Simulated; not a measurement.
Reaction (silylene formation by 1,1-elimination): `FC[SiH](S)Cl` → `FCS` + `[SiH]Cl`

Computed with an electronic-structure code on PBE0-D4/def2-TZVP structures; ΔE is electronic, products minus reactants. CCSD(T)/CBS adds triple-zeta CCSD(T) − MP2 to the extrapolated MP2 energy (def2 sets, frozen cores). This one scheme is used for every species. DFT in def2-TZVPP. One conformer a species, not always the lowest.

```json
{"level": "r2SCAN", "ΔE (kJ/mol)": "294.4"}
{"level": "SCS-MP2/def2-TZVPP", "ΔE (kJ/mol)": "280.7"}
{"level": "HF/CBS(def2)", "ΔE (kJ/mol)": "262.7"}
{"level": "CCSD/CBS(def2)", "ΔE (kJ/mol)": "279.2"}
```

Q: What does CCSD(T)/CBS give? (An estimate is asked.)

A: The calculation gave: +281.6 kJ/mol. The listed levels differ from it by 12.8, -0.9, -18.9, -2.4 kJ/mol.

Largest T1 diagnostic among the species: 0.013.

In def2-TZVPP, CCSD(T) changes the Hartree–Fock value by +10.8 kJ/mol (the triples alone add +2.4 kJ/mol) and MP2 changes it by +32.4 kJ/mol. The D4 term adds +18.0 kJ/mol with B3LYP and +9.9 kJ/mol with PBE0; it sums over pairs of atoms, weighted by their polarisabilities, and B3LYP, whose exchange is more repulsive, gets the larger term.

B3LYP here is the variant with VWN-RPA as its local correlation; programs differ in this.

CCSD(T)/CBS has its own doubt, a few kJ/mol and more with outer-core shells, so smaller differences from it don't rank the levels.

Wall times of runs on species here (3 to 9 atoms): PBE0-D4/def2-TZVPP single point (3 runs), 0.91 to 3.2 s each on 2 to 4 threads; PBE0-D4/def2-TZVP vibrational analysis (2 runs), 11 to 38 s each on 2 threads. The processor was Arm Neoverse V1 (where recorded). Some hosts were shared, so the times are rough. The program was a development build.
